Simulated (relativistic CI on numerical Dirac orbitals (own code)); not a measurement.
**Sensitivity of the levels of Cn³⁺ to α and to the nuclear radius**

Computed by Dirac-Coulomb-Breit CI, separate exchange-only KLI orbitals for each configuration, valence Slater integrals scaled by 0.85, P86 correlation energy added to each configuration, derivatives by finite differences, QED left out (own radial code, finite nucleus).

CI space (outside the closed core [Rn] 5f14): 6d⁷7s², 6d⁸7s, 6d⁹, 6d⁸7p, 6d⁷7s7p, 6d⁸7d, 6d⁶7s²7p. Double excitations out of closed p, d and f shells are left out; levels of such configurations are missing from the list, as are those of other unlisted configurations, and high levels can miss mixing partners.

With x = (α/α₀)² − 1 an excitation energy changes as ω = ω₀ + qx; K = 2q/ω₀ is the relative enhancement. Terms are leading LS components, so labels can repeat. The field-shift factor is F = δν/δ⟨r²⟩ for the transition from the lowest level.

Lowest level 6d⁹ ²D5/2.

```tsv
Level	ω₀ (cm⁻¹)	q (cm⁻¹)	F (GHz/fm²)
6d⁸7s ⁴F9/2	3900.7	-124000	882
6d⁸7s ²D3/2	10928.2	-134900	983
6d⁸7s ⁴F7/2	13373.5	-116600	849
6d⁸7s ⁴P5/2	16809.7	-81210	579
6d⁷7s² ⁴F9/2	23175.0	-311300	2220
6d⁹ ²D3/2	28143.2	-101600	834
6d⁸7s ⁴P1/2	28157.0	-121700	896
6d⁸7s ⁴F5/2	31093.1	-106700	936
6d⁹ ²D3/2	33067.7	-93030	776
6d⁸7s ²F7/2	33068.6	-107000	908
6d⁷7s² ²D5/2	36779.9	-214200	1600
6d⁸7s ⁴P3/2	37505.3	-99070	887
6d⁸7s ²P1/2	41329.5	-174900	1420
```

For a near-neutral ion this model can misplace configurations by up to about 10,000 cm⁻¹ (more where the count of f electrons changes) and terms by 10 to 25 % of their spread. Rates follow the energies as ν³ (E1, M1) or ν⁵ (E2), so they and the lifetimes can be off by large factors. The fine structure of a lone outer electron comes out too small, for d and f at times inverted, and misplaced configurations move strength between like terms.

**Question.** Which transition from the lowest level has the largest |K|?

**Answer.** 6d⁸7s ⁴F9/2 at 3900.7 cm⁻¹, K = -63.6.
